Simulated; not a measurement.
Removal energies from the berkelium ion Bk7+, [Rn] 5f4, by Delta-SCF beside the eigenvalue of the level emptied. Method: scalar-relativistic Kohn-Sham, BLYP, spin-polarised, spherical densities, finite nucleus; Fermi nuclear charge, rms radius of each element as measured or else 0.836 A^(1/3) + 0.57 fm; computed with a radial shooting solver on a logarithmic mesh with Libxc functionals. Open shells are filled with parallel spins first.

removed from,final configuration,Delta-SCF (eV),-eigenvalue (eV)
5f,[Rn] 5f3,112.81,102.93
6p,[Hg] 5f4 6p5,116.74,109.58
6s,[Xe] 4f14 5d10 5f4 6s1 6p6,154.59,146.41
5d,[Xe] 4f14 5d9 5f4 6s2 6p6,235.77,224.49

Timing: 5 timed runs behind this took 0.33 to 0.34 s of wall time each (median 0.34 s), on one thread (processor not recorded).
